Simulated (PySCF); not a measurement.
Spectrum to structure. Method: TDDFT wB97X-D/def2-SVPD, vertical, gas phase, core orbitals frozen in the response (PySCF). Geometries: PBE0-D3(BJ)/def2-SVP, one conformer each.

```tsv
state	E (eV)	f	main configurations (H = HOMO, L = LUMO)
S1	6.13	0.069	H→L (79%), H→L+1 (9%)
S2	6.35	0.0060	H→L+1 (71%), H→L+3 (9%)
S3	6.52	0.045	H-1→L (39%), H→L+7 (17%), H→L+2 (10%)
S4	6.81	0.070	H→L+2 (51%), H→L+4 (13%), H→L+3 (12%)
S5	7.21	0.057	H-1→L+1 (30%), H→L+5 (26%), H→L+6 (23%)
S6	7.26	0.0070	H→L+3 (28%), H→L+4 (27%), H→L+5 (21%)
```

Question: Which structure fits? All have the formula C5H9NOSi.
A. `C[C@]1(C#N)CC[SiH2]O1`
B. `N#C[C@@H]1COCC[SiH2]1`
C. `CO[SiH2]N1C=CC=C1`
D. `Cn1cccc1O[SiH3]`
E. `C[Si@@H]1CC[C@H](C#N)O1`

Answer: C. Its S1 lies at 6.13 eV; the nearest of the others has S1 at 5.34 eV. S1 is HOMO→LUMO (79%), HOMO→LUMO+1 (9%). Löwdin shares by element: HOMO carbon 84% or more (atoms not listed hold the other 16%); LUMO silicon 26%, carbon 18% or more, oxygen 8% (atoms not listed hold the other 49%). At the same level the other candidates give, for their lowest levels:
- `Cn1cccc1O[SiH3]`: 5.34 eV (f 0.000); 6.05 eV (f 0.168); 6.12 eV (f 0.057); 6.43 eV (f 0.007); 6.53 eV (f 0.029); HOMO -7.37, LUMO 1.78 eV
- `C[Si@@H]1CC[C@H](C#N)O1`: 7.47 eV (f 0.001); 7.59 eV (f 0.004); 7.95 eV (f 0.004); 8.00 eV (f 0.001); 8.15 eV (f 0.027); HOMO -10.37, LUMO 1.86 eV
- `N#C[C@@H]1COCC[SiH2]1`: 7.20 eV (f 0.006); 7.63 eV (f 0.017); 7.69 eV (f 0.023); 7.88 eV (f 0.007); 7.93 eV (f 0.005); HOMO -9.93, LUMO 1.79 eV
- `C[C@]1(C#N)CC[SiH2]O1`: 7.39 eV (f 0.003); 7.58 eV (f 0.000); 7.92 eV (f 0.026); 8.00 eV (f 0.001); 8.03 eV (f 0.009); HOMO -10.52, LUMO 1.63 eV

The values belong to the conformer `[CH3:1][O:2][SiH2:3][n:4]1[cH:5][cH:6][cH:7][cH:8]1`: C1–O2–Si3–N4 56°, O2–Si3–N4–C5 71°.

Cost: 5 timed runs behind this (TDDFT wB97X-D/def2-SVPD; inputs of 17 atoms) took 86 s to 2.8 min of wall time each (median 2.1 min), on one thread of Intel Xeon at 2.5 GHz (where recorded). Some hosts were shared, so the times are rough.
